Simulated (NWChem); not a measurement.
B2H6; SMILES of its parts B.B

```xyz
8

B      0.0000     0.8845     0.0000
B      0.0000    -0.8845     0.0000
H      0.0000     0.0000     0.9758
H      1.0409     1.4628     0.0000
H     -1.0409     1.4628     0.0000
H      0.0000     0.0000    -0.9758
H      1.0409    -1.4628     0.0000
H     -1.0409    -1.4628     0.0000
```
Atoms are numbered in this order, from 1.

Program: NWChem. Coordinates come from a B3LYP/6-31G* (spherical d) optimisation.

Q: Taking CAM-B3LYP/def2-TZVPP as the yardstick, which of these has the fewest basis functions while keeping “highest occupied level (eV)” within 0.05 eV of it: CAM-B3LYP/def2-SVPD; CAM-B3LYP/def2-TZVP; CAM-B3LYP/def2-SVP; CAM-B3LYP/STO-3G?

A: CAM-B3LYP/def2-SVPD.
```
level                 basis functions  highest occupied level (eV)
--------------------  ---------------  ---------------------------
CAM-B3LYP/STO-3G                   16                        -9.79
CAM-B3LYP/def2-SVP                 58                       -10.66
CAM-B3LYP/def2-SVPD                88                       -10.75
CAM-B3LYP/def2-TZVP                98                       -10.75
CAM-B3LYP/def2-TZVPP              146                       -10.75
```

The yardstick is one finite set, not the basis-set limit.
